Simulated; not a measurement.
Species: the curium ion Cm2+. Configuration: [Rn] 5f8. All-electron calculation, non-relativistic Kohn-Sham, LDA (Slater exchange, Perdew-Wang correlation), spin-unpolarised, spherical densities, point nucleus; relativity is left out, which matters for an element this heavy. Program: a radial shooting solver on a logarithmic mesh with Libxc functionals.

Normalised radial functions P(r) = r R(r), r in bohr:

r              4f       6p
0.0006051  0.0000   0.0003
0.0008136  0.0000   0.0006
0.001094   0.0000   0.0010
0.001471   0.0000   0.0018
0.001977   0.0000   0.0031
0.002658   0.0000   0.0054
0.003574   0.0000   0.0094
0.004805   0.0000   0.0159
0.00646    0.0001   0.0266
0.008686   0.0002   0.0430
0.01168    0.0007   0.0667
0.0157     0.0021   0.0979
0.02111    0.0061   0.1321
0.02815    0.0165   0.1567
0.03785    0.0437   0.1505
0.05089    0.1082   0.0860
0.06842    0.2469  -0.0430
0.09199    0.5073  -0.1826
0.1237     0.9156  -0.2103
0.1663     1.4095  -0.0322
0.2236     1.7905   0.2384
0.3006     1.8115   0.2804
0.4041     1.4050  -0.0596
0.5433     0.7937  -0.4287
0.7305     0.3042  -0.3105
0.9743     0.0758   0.2549
1.31       0.0102   0.7749
1.761      0.0007   0.8547
2.368      0.0000   0.5801
3.183      0.0000   0.2541
4.28       0.0000   0.0671
5.754      0.0000   0.0094

4f: eigenvalue -518.25 eV, 0 radial nodes, <r> = 0.323 bohr, 90 % of the charge inside 0.495 bohr. 6p: eigenvalue -34.327 eV, 4 radial nodes at r = 0.0627, 0.172, 0.388, 0.867 bohr, <r> = 1.81 bohr, 90 % of the charge inside 2.61 bohr.

Time and hardware: the calculation behind this took 0.18 s (wall time) on one thread (processor not recorded).
